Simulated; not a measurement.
Start from `CC(C)C=O` and change one atom or group to get `C[CH](C)[InH2]`.

PBE0-D4/def2-TZVP geometries, multiplicity 1. Each molecule was computed in one conformer, which needn't be the lowest.

Elements past krypton have def2 core potentials.

```
                                        property  `CC(C)C=O`
             LUMO energy (B3LYP/def2-TZVPP) / eV       -0.93
           LUMO energy (ωB97M-V/def2-TZVPP) / eV        1.61
         HOMO–LUMO gap (ωB97M-V/def2-TZVPP) / eV       11.36
size of the dipole moment (B3LYP/def2-TZVPP) / D        2.78
              LUMO energy (PBE0/def2-TZVPP) / eV       -0.63
               LUMO energy (PBE/def2-TZVPP) / eV       -1.83
```

Q: What does the change do to each property? (An estimate is asked.)

A: The calculation gave: 
```json
{"property": "LUMO energy (B3LYP/def2-TZVPP) / eV", "`C[CH](C)[InH2]`": "-1.86", "shift": "-0.93"}
{"property": "LUMO energy (ωB97M-V/def2-TZVPP) / eV", "`C[CH](C)[InH2]`": "-0.14", "shift": "-1.75"}
{"property": "HOMO–LUMO gap (ωB97M-V/def2-TZVPP) / eV", "`C[CH](C)[InH2]`": "8.74", "shift": "-2.62"}
{"property": "size of the dipole moment (B3LYP/def2-TZVPP) / D", "`C[CH](C)[InH2]`": "0.95", "shift": "-1.83"}
{"property": "LUMO energy (PBE0/def2-TZVPP) / eV", "`C[CH](C)[InH2]`": "-1.57", "shift": "-0.94"}
{"property": "LUMO energy (PBE/def2-TZVPP) / eV", "`C[CH](C)[InH2]`": "-2.31", "shift": "-0.48"}
```

With PBE0 the HOMO rises by 0.58 eV and the LUMO falls by 0.94 eV, so the gap narrows by about 1.52 eV. PBE moves the HOMO by 0.08 eV and ωB97M-V by 0.87 eV. Dipoles are sizes alone; their direction can turn.

Positive LUMOs are unbound, so they and the gaps depend on the basis.

B3LYP here is the variant with VWN-RPA as its local correlation; programs differ in this.

Wall-clock times of runs on species here (13 atoms): PBE0-D4/def2-TZVPP single point (2 runs), 2.1 to 7 s each; B97M-V/def2-TZVPP single point (2 runs), 5.5 to 18 s each; wB97M-V/def2-TZVPP single point (2 runs), 7.5 to 24 s each; PBE0-D4/def2-TZVP relaxation (2 runs), 29 to 79 s each; PBE0-D4/def2-TZVP vibrational analysis (2 runs), 2.2 to 10 min each. They ran on 2 to 4 threads of Intel Xeon Platinum 8375C (where recorded). Some hosts were shared with other jobs. The program was a development build.
